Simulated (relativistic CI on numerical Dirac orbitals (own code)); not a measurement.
## What each ingredient does to the levels of Rn³⁵⁺

Base calculation: Dirac-Coulomb-Breit CI, orbitals from a KLI potential per configuration, model QED (radiative potential, 1s self-energy scaled to tabulated hydrogen-like ionisation energies), unscaled Slater integrals.

CI space (outside the closed core [Ar] 3d10 4p6 4d10): 4s2 4f5, 4s2 4f4 5s, 4s2 4f4 5p, 4s2 4f3 5s2, 4s2 4f3 5s 5p, 4s 4f6, 4s2 4f3 5p2, 4s2 4f4 6s. Levels of other configurations are missing.

Variants: (1) only the first configuration. Shifts of the energy above 4s2 4f5 6H°_5/2, in cm⁻¹, for the lowest level and the first level of each name with at least 55 % of one term (blank where a level changes its place among those of its configuration and J or its character, or is not in the variant):

```tsv
Level	Base	Δ(1)
4s2 4f5 6H°_5/2	0.0	0.0
4s2 4f5 6H°_7/2	43252.8	-42.4
4s2 4f5 6F°_1/2	69034.1	-40.8
4s2 4f5 6H°_9/2	70812.7	-53.6
4s2 4f5 4F°_3/2	131313.9	+20.8
4s2 4f5 4M°_17/2	144833.4	-75.8
4s2 4f5 2P°_1/2	144964.9	+59.0
4s2 4f5 4K°_13/2	173209.9	-37.6
4s2 4f5 4P°_1/2	226849.9	+53.4
```

At this charge energies of transitions that change n are usually good to better than 1 %, and those within a shell (Δn = 0) to a few per cent. Terms inside the open d or f shell come out 10 to 20 % too wide with unscaled integrals.

Ionisation energy from the two ground configurations alone: base 1440.85 eV. The NIST ASD value (theoretical) is 1460 eV.

LS names give the leading component of a level, which can be under half, so a name can repeat, a term be missing and a line seem to break the LS rules.

Of two timed runs behind this, the shorter needed 0.27 s of wall time and the longer 1.2 s, on one thread (processor not recorded).
